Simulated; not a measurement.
Relaxation path of CH4Cl2Si2 (drawn as Cl/[SiH]=C\[SiH2]Cl). Calculation: PBE0/def2-TZVP, restricted.

```xyz
9

Si    -1.3770     0.0354     0.0057
C      0.2594    -0.7018    -0.4186
Si     1.6815    -0.0304     0.1557
Cl     1.6548     1.6744     1.3748
Cl    -1.5131     1.9698    -0.7863
H     -1.5271     0.0886     1.4676
H     -2.4462    -0.7967    -0.5653
H      0.2994    -1.5904    -1.0385
H      2.9683    -0.6489    -0.1952
```
Charge 0, spin multiplicity 1.

Energy above the end point at the optimiser's evaluations (trial steps that it rejected included):

```
evaluation | kcal/mol
        1 | ############################## 5.56
        2 | ######### 1.69
        3 | ####### 1.37
        4 | ####### 1.26
        5 | ###### 1.07
        6 | ##### 0.94
        7 | #### 0.83
        8 | ##### 0.86
        9 | ### 0.54
       10 | ## 0.32
       11 | # 0.14
       12 | # 0.11
       13 |  0.04
       14 |  0.01
       15 |  0.00
       16 |  0.00
       17 |  0.00
       18 |  0.00
       19 |  0.00
```

Distances along the way (Å):

| evaluation | Si3–Cl4 | Si1–Cl5 | Si1–C2 |
|---|---|---|---|
| 1 | 2.10 | 2.09 | 1.84 |
| 4 | 2.02 | 2.07 | 1.83 |
| 8 | 2.02 | 2.07 | 1.83 |
| 11 | 2.03 | 2.07 | 1.82 |
| 15 | 2.02 | 2.07 | 1.82 |
| 19 | 2.02 | 2.07 | 1.82 |

Outcome: the intended bonds are there; minimum (C1). Another start of this set ends 2.67 kcal/mol lower at this level ([SiH2]=C[SiH](Cl)Cl; Cs).
